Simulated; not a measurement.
W(CMe)(OMe)3 (C₅H₁₂O₃W). The state is a singlet with charge 0. Geometry PBE-D4/def2-SVP, basis def2-TZVP.

```json
{"run": "A", "HOMO (eV)": "-8.55", "LUMO (eV)": "1.81"}
{"run": "B", "HOMO (eV)": "-6.27", "LUMO (eV)": "-0.03"}
{"run": "C", "HOMO (eV)": "-5.09", "LUMO (eV)": "-0.90"}
{"run": "D", "HOMO (eV)": "-5.30", "LUMO (eV)": "-0.74"}
```

In the def2 sets W takes a core potential; there is no spin–orbit coupling. No other spin state of charge 0 was run. Another isomer (singlet) lies 0.98 eV lower at PBE0-D4/def2-TZVP; other spin states weren't run for this one.

Question: The runs used PBE, PBE0, r2SCAN, ωB97X-V. Estimate which is which.

Answer: A ωB97X-V (range-separated); B PBE0 (25 % exact exchange); C PBE (0 % exact exchange); D r2SCAN (0 % exact exchange). Exact exchange lowers occupied and raises empty levels; among semilocal functionals meta-GGAs tend to open the gap a little, and such runs are hard to tell apart. The gap grows from 4.19 eV (PBE) to 10.35 eV (ωB97X-V). The restricted singlet is unstable towards broken spin symmetry in Hartree–Fock (as tested in another run); at ωB97X-V/def2-TZVP, PBE0-D4/def2-TZVP, PBE-D4/def2-TZVP, r2SCAN-D4/def2-TZVP this wasn't settled.

Wall-clock times with 21 atoms in the input: PBE-D4/def2-TZVP single point, 13 s; PBE0-D4/def2-TZVP single point, 20 s; r2SCAN-D4/def2-TZVP single point, 21 s; wB97X-V/def2-TZVP single point, 46 s. They ran on 4 threads of Arm Neoverse N1. The times give a sense of scale, and aren't a controlled comparison. The hosts were shared with other jobs. The program was a development build.
